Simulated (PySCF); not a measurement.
Molecule: `[Cl][GeH2][GeH3]`, ClGe2H5.

Geometry (Å), atoms numbered from 1 in this order:
```xyz
8

Cl    2.2530    1.4263   -0.4546
Ge    1.1325   -0.2777    0.0466
Ge   -1.2168    0.1609   -0.0173
H     1.5772   -1.3725   -0.9111
H     1.6361   -0.7289    1.4093
H    -1.6392    1.2425    0.9298
H    -1.6960    0.5987   -1.3677
H    -2.0378   -1.0399    0.3404
```

Frames of a GFN2-xTB Langevin trajectory at 600 K; GIAO PBE0/pcSseg-1 shieldings in PySCF 2.14.0 with density-fitted response routines, gas phase, non-relativistic; equivalent atoms averaged within each frame.

Scale: HCl for ³⁵Cl (σ = 949.78 ppm); GeMe4 for ⁷³Ge (σ = 1330.96 ppm); ¹H (σ = 31.72 ppm) vs TMS (reference shieldings calculated alike). The references are static minima.

Question: How do the shifts (ppm) fluctuate along the trajectory?

Answer: 
```tsv
time (fs)	Cl1	Ge2	Ge3	H4/H5	H6/H7/H8
optimised geometry	-124	-80	-337	5.50	3.43
250	-109	-91	-342	6.17	2.80
425	-102	-71	-340	5.42	3.40
625	-111	-93	-310	5.98	4.94
800	-86	-82	-319	5.97	3.94
1000	-135	-93	-318	4.27	4.69
mean of frames	-108	-86	-326	5.56	3.95
standard deviation	18	9	14	0.77	0.89
```

5 frames give an uncertainty of the mean of about the standard deviation over 2.2 at best, since frames this close in time may not be independent; classical motion lacks zero-point vibration, and the reference would need the same averaging.

Time and hardware: 6 timed runs behind this (PBE0/pcSseg-1 NMR shielding; inputs of 8 atoms) needed 11 to 34 s of wall time each (median 22 s), on one thread of Intel Xeon 6975P-C or Intel Xeon at 2.5 GHz. The hosts were shared with other jobs, which can slow a run.
